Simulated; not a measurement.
Species: Lu2+. Configuration: [Kr] 4d10 4f14 5s2 5p5 6s2 (not the ground configuration). Method: Dirac Kohn-Sham, BLYP, spin-unpolarised, spherical densities, point nucleus; open shells fill j = l - 1/2 first; computed with a radial shooting solver on a logarithmic mesh with Libxc functionals.

Unscreened Slater integrals over Kohn-Sham orbitals (hartree). Large and small components are both included. Empty in this configuration: 5d3/2.

F0(6s1/2,6s1/2): 0.30785
F0(6s1/2,4f7/2): 0.40091
G3(6s1/2,4f7/2): 0.016073
F0(6s1/2,4f5/2): 0.40140
G3(6s1/2,4f5/2): 0.015656
F0(6s1/2,5p3/2): 0.37644
G1(6s1/2,5p3/2): 0.036163
F0(6s1/2,5d3/2): 0.35143
G2(6s1/2,5d3/2): 0.10297
F0(4f7/2,4f7/2): 1.3033
F2(4f7/2,4f7/2): 0.61161
F4(4f7/2,4f7/2): 0.38218
F6(4f7/2,4f7/2): 0.27451
F0(4f7/2,4f5/2): 1.3148
F2(4f7/2,4f5/2): 0.61758
F4(4f7/2,4f5/2): 0.38602
G2(4f7/2,4f5/2): 0.61563
G4(4f7/2,4f5/2): 0.38487
G6(4f7/2,4f5/2): 0.27649
F0(4f7/2,5p3/2): 0.78576
F2(4f7/2,5p3/2): 0.25858
G2(4f7/2,5p3/2): 0.12937
G4(4f7/2,5p3/2): 0.10047
F0(4f7/2,5d3/2): 0.58093
F2(4f7/2,5d3/2): 0.14069
G3(4f7/2,5d3/2): 0.053911
G5(4f7/2,5d3/2): 0.040744
F0(4f5/2,4f5/2): 1.3266
F2(4f5/2,4f5/2): 0.62379
F4(4f5/2,4f5/2): 0.39005
F0(4f5/2,5p3/2): 0.78835
F2(4f5/2,5p3/2): 0.25583
G2(4f5/2,5p3/2): 0.12524
G4(4f5/2,5p3/2): 0.097756
F0(4f5/2,5d3/2): 0.58206
F2(4f5/2,5d3/2): 0.13833
G1(4f5/2,5d3/2): 0.064786
G3(4f5/2,5d3/2): 0.051921
F0(5p3/2,5p3/2): 0.64905
F2(5p3/2,5p3/2): 0.34977
F0(5p3/2,5d3/2): 0.52304
F2(5p3/2,5d3/2): 0.25361
G1(5p3/2,5d3/2): 0.30251
G3(5p3/2,5d3/2): 0.18572
F0(5d3/2,5d3/2): 0.45214
F2(5d3/2,5d3/2): 0.23417

The calculation behind this took 0.2 s of wall time on one thread (processor not recorded).
